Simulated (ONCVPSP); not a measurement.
**Reading a pseudo-wave (polonium)**

Columns: radius, all-electron u(r) and pseudo u(r) of the 5s shell (level -180.74 eV) of polonium in the configuration [Kr] 4d10 4f14 5s2 5p6 5d10 6s2 6p3; LDA (Perdew-Zunger), scalar-relativistic, ONCV scheme, ONCVPSP 4.0.1.

```tsv
r (bohr)	all-electron	pseudo
0.080	0.1235	0.1697
0.160	0.3309	0.3411
0.240	-0.5498	0.5137
0.320	-0.7349	0.6837
0.400	-0.2705	0.8434
0.480	0.3670	0.9827
0.560	0.8898	1.0906
0.640	1.2082	1.1581
0.720	1.3379	1.1802
0.800	1.3290	1.1568
0.880	1.2337	1.0927
0.960	1.0942	0.9974
1.040	0.9395	0.8819
1.120	0.7875	0.7578
1.200	0.6481	0.6351
1.280	0.5259	0.5213
1.360	0.4220	0.4207
1.440	0.3356	0.3353
1.520	0.2649	0.2648
1.600	0.2079	0.2078
1.680	0.1622	0.1621
1.760	0.1261	0.1260
1.840	0.0977	0.0976
1.920	0.0754	0.0754
2.000	0.0581	0.0580
2.080	0.0446	0.0446
```

(1) How many radial nodes do the two functions have?

(2) At about which radius was the pseudo-wave matched?

(3) Is the pseudo-wave norm-conserving?

Results:

(1) The all-electron 5s function has n − l − 1 = 4 (the table is too coarse to show those close to the nucleus); the pseudo-wave has 0, since the states of the same l below it are removed with the core.

(2) 1.55 bohr. The columns agree to 0.0005 from 1.44 bohr on; several derivatives are matched, so the curves merge somewhat inside the radius.

(3) Yes: the ONCV scheme keeps the norm inside the radius equal to the all-electron one, which fixes the energy derivative of the logarithmic derivative at the level.

Run time: the ONCVPSP run behind this needed 5.2 s (wall time) on one thread (processor not recorded).
